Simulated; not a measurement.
Reactions of C6H10 (`C#CC(C)(C)C`).

Gas-phase electronic energies from the program, PBE0-D4/def2-TZVP geometries. CCSD(T)/CBS adds triple-zeta CCSD(T) − MP2 to the extrapolated MP2 energy (def2 sets, frozen cores). This one scheme is used for every species. Functionals use def2-TZVPP. B3LYP here is the variant with VWN-RPA as its local correlation; programs differ in this. For Br outer-core shells are correlated without core-valence functions, which leaves a few kJ/mol of doubt a bond. Scalar relativity is left out up to krypton. One conformer a species, not always the lowest.

```
                                                       reaction  ωB97M-V (kcal/mol)  B3LYP-D4 (kcal/mol)  MP2/CBS(def2) (kcal/mol)  CCSD(T)/CBS(def2) (kcal/mol)
                                    `C#CC(C)(C)C` → `CC1CC=CC1`               -27.8                -26.4                     -24.5                         -26.1
                  `C#CC(C)(C)C` + `O=CO` → `C#COC=O` + `CC(C)C`                25.5                 23.6                      28.9                          26.9
                  `C#CC(C)(C)C` + `BBO` → `BB(C)O` + `C#CC(C)C`                -9.5                -10.0                      -8.1                          -8.8
`C#CC(C)(C)C` + `C[Si](O)(O)Br` → `CO[Si](C)(O)Br` + `C#CC(C)C`                14.2                 12.2                      17.0                          15.1
                   `C#CC(C)(C)C` + CH₃OH → `COC(C)(C)C` + `C#C`                 8.9                  9.5                      11.9                           9.6
                    `C#CC(C)(C)C` + `C#N` → `C#CC#N` + `CC(C)C`                -0.1                 -4.3                      -0.4                          -0.1
              `C#CC(C)(C)C` + `CCCCO` → `CCCCOC(C)(C)C` + `C#C`                 8.4                  8.9                      11.2                           9.0
                                    `C#CC(C)(C)C` → `CC1C=CCC1`               -27.6                -26.3                     -24.6                         -26.0
```

Largest T1 diagnostic: 0.016, for `O=CO`.

Wall-clock times of runs on species here (3 to 27 atoms): PBE0-D4/def2-TZVPP single point (18 runs), 0.3 to 5.5 s each on 2 to 4 threads, plus one NVIDIA H100 GPU for 6 of the runs; PBE0-D4/def2-TZVP vibrational analysis (14 runs), 3.6 s to 3.7 min each on 2 to 4 threads, plus one NVIDIA H100 GPU for 4 of the runs. They ran on various AMD EPYC, Arm Neoverse and Intel Xeon processors (where recorded). Some hosts and some GPUs were shared, and the program was a development build.
